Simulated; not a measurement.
MgC₄⁺, relaxed as a doublet with UKS PBE0-D4/def2-SVP, starting from the GFN1-xTB geometry. Force threshold 0.02 eV/Å.

Another isomer (doublet) lies 0.24 eV lower at PBE0-D4/def2-TZVP; other spin states weren't run for this one.

Start:

```xyz
5

Mg    0.1253    0.4170   -1.6168
C     0.9151   -1.0984   -0.4000
C    -0.5000    0.2721    1.1239
C    -0.8735    1.0940    0.2586
C     0.3332   -0.6846    0.6344
```

(1) Estimate the energy that the relaxation releases and the steps that it takes.

(2) Does the start keep its bonding and symmetry?

(3) Predict the relaxed structure.

## Answers

(1) 21.1 kJ/mol, in 8 steps; 13 s on 4 threads of Arm Neoverse V1 on a shared host. No frequencies were taken in this run, so the end may be a saddle point.

(2) Bonds formed: Mg1–C3 (atoms count from 1). Point group Cs at the start, C2v at the end, both within 0.05 Å.

(3) 
```xyz
5

Mg    0.0595    0.4326   -1.4306
C     1.0009   -1.2341   -0.3800
C    -0.4503    0.2931    0.9003
C    -0.9971    1.2610    0.2913
C     0.3871   -0.7526    0.6190
```
Bond lengths: 4 × C–Mg 2.18 to 2.39 Å; 3 × C–C 1.27 to 1.37 Å.
